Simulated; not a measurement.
Results of a calculation; reference values are marked as such.
Species: U11+. Configuration: [Xe] 4f14 5d(3/2: 4, 5/2: 5) 6s2 6p(1/2: 2, 3/2: 0) (not the ground configuration).

Code: a radial shooting solver on a logarithmic mesh with Libxc functionals. Model: Dirac Kohn-Sham, BLYP, spin-unpolarised, spherical densities, finite nucleus; Fermi nuclear charge, rms radius 5.8571 fm.

Energy parts (eV):
| part | energy |
|---|---|
| total | -762856.37 |
| kinetic | 933087.79 |
| electron-nucleus | -1953547.21 |
| Hartree | 270482.02 |
| exchange-correlation | -12878.97 |

Orbitals (lengths in bohr, moments of r in powers of bohr; <r^-3> diverges for s and p1/2; r(max) is where P^2 peaks; r(90%) holds 90 % of the orbital's charge):
1s1/2: occ. 2; eigenvalue (eV) -115828.7; r(max) 0.008131; r(90%) 0.0253; <r> 0.01366; small-component weight 1.27e-01
2s1/2: occ. 2; eigenvalue (eV) -21776.30; r(max) 0.04858; r(90%) 0.0895; <r> 0.05655; small-component weight 3.00e-02
2p1/2: occ. 2; eigenvalue (eV) -21028.03; r(max) 0.03464; r(90%) 0.0775; <r> 0.04576; small-component weight 3.02e-02
2p3/2: occ. 4; eigenvalue (eV) -17200.47; r(max) 0.04357; r(90%) 0.0910; <r> 0.05599; <r^-3> 35340; small-component weight 2.55e-02
3s1/2: occ. 2; eigenvalue (eV) -5626.826; r(max) 0.1371; r(90%) 0.217; <r> 0.1472; small-component weight 1.03e-02
3p1/2: occ. 2; eigenvalue (eV) -5281.391; r(max) 0.1268; r(90%) 0.209; <r> 0.1382; small-component weight 1.03e-02
3p3/2: occ. 4; eigenvalue (eV) -4399.451; r(max) 0.1446; r(90%) 0.235; <r> 0.1566; <r^-3> 8766; small-component weight 8.90e-03
3d3/2: occ. 4; eigenvalue (eV) -3843.596; r(max) 0.1112; r(90%) 0.210; <r> 0.1350; <r^-3> 1560; small-component weight 8.79e-03
3d5/2: occ. 6; eigenvalue (eV) -3664.577; r(max) 0.1159; r(90%) 0.217; <r> 0.1405; <r^-3> 1200; small-component weight 8.44e-03
4s1/2: occ. 2; eigenvalue (eV) -1560.957; r(max) 0.3050; r(90%) 0.458; <r> 0.3200; small-component weight 3.74e-03
4p1/2: occ. 2; eigenvalue (eV) -1404.325; r(max) 0.3008; r(90%) 0.461; <r> 0.3181; small-component weight 3.64e-03
4p3/2: occ. 4; eigenvalue (eV) -1174.032; r(max) 0.3352; r(90%) 0.512; <r> 0.3546; <r^-3> 2315; small-component weight 3.11e-03
4d3/2: occ. 4; eigenvalue (eV) -922.1883; r(max) 0.3229; r(90%) 0.520; <r> 0.3512; <r^-3> 386.6; small-component weight 2.91e-03
4d5/2: occ. 6; eigenvalue (eV) -879.7744; r(max) 0.3328; r(90%) 0.536; <r> 0.3621; <r^-3> 289.5; small-component weight 2.78e-03
4f5/2: occ. 6; eigenvalue (eV) -548.9422; r(max) 0.2830; r(90%) 0.544; <r> 0.3510; <r^-3> 71.52; small-component weight 2.44e-03
4f7/2: occ. 8; eigenvalue (eV) -537.8624; r(max) 0.2873; r(90%) 0.552; <r> 0.3564; <r^-3> 66.95; small-component weight 2.39e-03
5s1/2: occ. 2; eigenvalue (eV) -475.6640; r(max) 0.6322; r(90%) 0.934; <r> 0.6626; small-component weight 1.22e-03
5p1/2: occ. 2; eigenvalue (eV) -414.1158; r(max) 0.6496; r(90%) 0.976; <r> 0.6871; small-component weight 1.13e-03
5p3/2: occ. 4; eigenvalue (eV) -357.9149; r(max) 0.7193; r(90%) 1.08; <r> 0.7609; <r^-3> 567.1; small-component weight 9.62e-04
5d3/2: occ. 4; eigenvalue (eV) -265.8607; r(max) 0.7723; r(90%) 1.21; <r> 0.8368; <r^-3> 81.22; small-component weight 7.90e-04
5d5/2: occ. 5; eigenvalue (eV) -257.0604; r(max) 0.7942; r(90%) 1.24; <r> 0.8602; <r^-3> 60.56; small-component weight 7.54e-04
6s1/2: occ. 2; eigenvalue (eV) -191.9177; r(max) 1.267; r(90%) 1.82; <r> 1.311; small-component weight 4.01e-04
6p1/2: occ. 2; eigenvalue (eV) -169.9087; r(max) 1.344; r(90%) 1.95; <r> 1.395; small-component weight 3.60e-04
6p3/2: occ. 0; eigenvalue (eV) -154.9694; r(max) 1.472; r(90%) 2.12; <r> 1.519; <r^-3> 154.2; small-component weight 3.16e-04

The highest occupied level is 6p1/2 at -169.91 eV. Summed over all electrons, <r^2> = 25.12 bohr^2, which gives a Langevin (diamagnetic) susceptibility term of -19.9 x 10^-6 cm^3/mol.

Time and hardware: the calculation behind this needed 0.23 s (wall time) on one thread (processor not recorded).
